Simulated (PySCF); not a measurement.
# Nd(NC)3 at several levels of theory

Computed with PySCF 2.14.0 (density fitting, no spin-orbit coupling) at the geometry relaxed with B3LYP:

```xyz
7
Nd(NC)3 (singlet in the valence; each metal's 4f electrons, 3 of them, lie in its core potential, out of spins and levels)
Nd    0.0000    0.0000    0.0000
N     2.2760    0.0000    0.0000
C     3.4647    0.0000    0.0000
N    -1.1380    1.9711    0.0000
C    -1.7323    3.0005    0.0000
N    -1.1380   -1.9711    0.0000
C    -1.7324   -3.0005    0.0000
```

```json
{"level": "B3LYP", "basis": "Nd lcecp-1-SVP with ECP49, N def2-SVP, C def2-SVP", "state": "singlet", "HOMO (eV)": "-8.39", "gap (eV)": "4.53", "charge on Nd1 (e)": "1.33", "population of f-type functions on Nd1 (polarisation alone where 4f lies in the core)": "0.06", "dipole about the centre of mass (D)": "0.00", "largest force component (eV/Å)": "0.00"}
{"level": "revPBE", "basis": "the same", "state": "singlet", "HOMO (eV)": "-7.03", "gap (eV)": "2.79", "charge on Nd1 (e)": "1.26", "population of f-type functions on Nd1 (polarisation alone where 4f lies in the core)": "0.06", "dipole about the centre of mass (D)": "0.00", "largest force component (eV/Å)": "1.45"}
{"level": "wB97X", "basis": "the same", "state": "singlet", "HOMO (eV)": "-11.26", "gap (eV)": "9.84", "charge on Nd1 (e)": "1.44", "population of f-type functions on Nd1 (polarisation alone where 4f lies in the core)": "0.07", "dipole about the centre of mass (D)": "0.00", "largest force component (eV/Å)": "0.40"}
{"level": "M06-L", "basis": "the same", "state": "singlet", "HOMO (eV)": "-7.33", "gap (eV)": "3.82", "charge on Nd1 (e)": "1.55", "population of f-type functions on Nd1 (polarisation alone where 4f lies in the core)": "0.06", "dipole about the centre of mass (D)": "0.00", "largest force component (eV/Å)": "0.23"}
{"level": "B3LYP", "basis": "Nd lcecp-1-TZVP with ECP49, N def2-TZVP, C def2-TZVP", "state": "singlet", "HOMO (eV)": "-8.59", "gap (eV)": "4.72", "charge on Nd1 (e)": "1.94", "population of f-type functions on Nd1 (polarisation alone where 4f lies in the core)": "0.07", "dipole about the centre of mass (D)": "0.00", "largest force component (eV/Å)": "1.04"}
```

In the lcecp rows the 4f levels are missing from HOMO and gap, and the state counts the valence alone.

Charges are Mulliken's, which hang on the basis. The relaxation used the grid (50, 194), these runs (75, 302) or, all-electron (x2c bases, spin-free X2C Hamiltonian), (99, 590).

Q: What does r2SCAN with Nd lcecp-1-SVP with ECP49, N def2-SVP, C def2-SVP give here?

A: state singlet, HOMO (eV) -7.48, gap (eV) 3.64, charge on Nd1 (e) 1.41, population of f-type functions on Nd1 (polarisation alone where 4f lies in the core) 0.06, dipole about the centre of mass (D) 0.00, largest force component (eV/Å) 0.32. Time: 7.7 s on 2 threads of Intel(R) Xeon(R) 6975P-C (Granite Rapids), on a shared host, from an already converged density.

In the first row's basis the gap widens with exact exchange: 2.8 to 3.8 eV for revPBE, r2SCAN, M06-L (none); 4.5 eV for B3LYP (a fixed share); 9.8 eV for wB97X (rising or full at long range).

A frequency check found unstable modes (1, the lowest at -28 cm⁻¹), so the relaxed geometry is a saddle point, or these are noise. An lcecp potential fixes the number of 4f electrons, so in runs with it no electron can move into or out of that shell.
